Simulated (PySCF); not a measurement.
# Spinor energies of Fm⁷³⁺ (fermium, charge +73)

Start: [Ar] 3d9; 3d3/2 filled at m_j = -3/2, -1/2, +1/2, +3/2; 3d5/2 filled at m_j = -3/2, -1/2, +1/2, +3/2, +5/2. Calculated with PySCF 2.14 in an even-tempered Gaussian basis (15 s from 28 bohr⁻², ratio 2.8; 13 p from 36 bohr⁻², ratio 2.8; 8 d from 36 bohr⁻², ratio 2.8; 3 f from 130 bohr⁻², ratio 3): generalised Hartree-Fock with the X2C-1e Hamiltonian and a Gaussian nucleus; one run each with spin-orbit coupling (SO) switched off, then screened by Boettger's factors.

```csv
spinor shell,electrons,"ε, spin-free (eV)","ε, screened SO (eV)",weight of nominal j (screened SO),"rms radius, screened SO (bohr)"
1s1/2,2,-148222.2,-148090.9,1.000,0.0133
2s1/2,2,-32975.3,-32934.2,1.000,0.0541
2p1/2,2,-27617.2,-32037.9,1.000,0.0449
2p3/2,4,-27617.2,-26156.0,1.000,0.0555
3s1/2,2,-12116.6,-12104.9,1.000,0.136
3p1/2,2,-10609.3,-11718.9,1.000,0.128
3p3/2,4,-10609.3,-10229.1,1.000,0.148
3d3/2,4,-9511.1,-9684.2,1.000,0.126
3d5/2,5,-9511.1,-9392.5,1.000,0.131
```

```csv
quantity,spin-free,screened SO
E (hartree),-29334.88666,-29485.60690
M_J,5/2,5/2
⟨J²⟩,8.750,8.750
⟨L²⟩,6.000,6.255
⟨S²⟩,0.750,1.005
```

Each row is a mean over spinors that exchange with the open shell spreads, by up to 38.191 eV (3p3/2).

Breit and QED terms are absent; they matter most for the inner s and p1/2 levels.

Densities and radii are taken from the X2C orbitals without a picture-change correction, which distorts them close to the nucleus.

Without spin-orbit coupling the j labels of p, d and f shells carry no meaning; the spin-free column gives the mean over the occupied spinors of each nl shell.
